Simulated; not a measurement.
Trend from Hf4+ to Rn4+: ionisation energy by Delta-SCF between NIST ground configurations, and size. Calculated with a radial shooting solver on a logarithmic mesh with Libxc functionals: scalar-relativistic Kohn-Sham, BLYP, spin-polarised, spherical densities, finite nucleus; open shells are filled with parallel spins first (spin-orbit coupling, left out, can overturn this in heavy ions); Fermi nuclear charge, rms radius of each element as measured or else 0.836 A^(1/3) + 0.57 fm.

species       configuration  IE (eV)  NIST (eV)       kind  outermost  <r> outermost (bohr)
Hf4+              [Xe] 4f14   69.278      68.37  semi-emp.         5p                  1.31
Ta4+          [Xe] 4f14 5d1   47.778      48.27  semi-emp.         5d                  1.74
W4+           [Xe] 4f14 5d2   50.632       51.6  semi-emp.         5d                  1.67
Re4+          [Xe] 4f14 5d3   53.420         52     theory         5d                  1.60
Os4+          [Xe] 4f14 5d4   56.156         55     theory         5d                  1.54
Ir4+          [Xe] 4f14 5d5   58.849         57     theory         5d                  1.48
Pt4+          [Xe] 4f14 5d6   57.930         56     theory         5d                  1.44
Au4+          [Xe] 4f14 5d7   60.840         60     theory         5d                  1.39
Hg4+          [Xe] 4f14 5d8   63.735       61.2       exp.         5d                  1.34
Tl4+          [Xe] 4f14 5d9   66.587       62.6       exp.         5d                  1.30
Pb4+         [Xe] 4f14 5d10   69.395       68.8  semi-emp.         5d                  1.26
Bi4+     [Xe] 4f14 5d10 6s1   56.937      54.86       exp.         6s                  1.96
Po4+                   [Hg]   59.471         57     theory         6s                  1.89
At4+               [Hg] 6p1   47.413     50.390  semi-emp.         6p                  2.18
Rn4+               [Hg] 6p2   50.537         53     theory         6p                  2.09

Reference values: NIST Atomic Spectra Database (exp. = measured, semi-emp. = semi-empirical, theory = theoretical value adopted there). Open shells are spherical and high-spin; term and fine-structure splittings are not resolved. Spin-orbit splitting is averaged out at the scalar-relativistic level.

Time and hardware: 30 timed runs behind this took 0.24 to 0.29 s of wall time each (median 0.27 s), on one thread (processor not recorded).
